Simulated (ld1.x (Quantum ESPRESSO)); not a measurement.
**Building the PAW potential for Rb (PBEsol, fully relativistic).**

- Element: rubidium
- Generator: ld1.x (Quantum ESPRESSO) 7.5
- Type: PAW
- Functional: PBEsol
- Relativity: fully relativistic
- Frozen core: [Ar] 3d10 4s2
- Valence charge: 7
- Reference configuration: 4p6 5s1 5p0
- Partial waves: 5s (bound): rcut 3.15, rcutus 3.45 bohr; 5s channel at 0.95 Ry: rcut 3.15, rcutus 3.45 bohr; 4p (bound): rcut 2.35, rcutus 2.85 bohr; 5p (bound, empty): rcut 2.35, rcutus 2.85 bohr; 4d channel at 0.05 Ry: rcut 2.20, rcutus 2.90 bohr; 4d channel at 0.6 Ry: rcut 2.20, rcutus 2.90 bohr
- Local potential: all-electron potential smoothed inside 3.45 bohr (lloc = -1)
- Core correction: a·sin(br)/r model core, default radius (ld1.x builds one for every PAW set, though the input has nlcc=.false.)
- Augmentation charge: BESSEL, radius 2.25 bohr

Open shells are filled in proportion to 2j + 1 (rel_dist='average').

All-electron outer shells of the reference configuration (PBEsol, scalar-relativistic, ld1.x):

```tsv
shell	level (eV)	outermost node (bohr)	outermost maximum (bohr)
3d	-103.99	–	0.39
4s	-31.91	0.62	1.25
4p	-15.98	0.64	1.42
5s	-2.22	1.79	4.43
5p	-0.74	2.20	6.14
```

Task: Does the generator finish with these settings?

Result: No. ld1.x (Quantum ESPRESSO) 7.5 stopped with "run_pseudo: Errors in PS-KS equation": the pseudo-atom solver did not find the valence states with the expected number of nodes, which is the usual sign of a ghost state. Before that it printed "Warning: n=1, l=0 expected 0 nodes, found 1".

The run behind this lasted 0.85 s of wall time on one thread (processor not recorded).
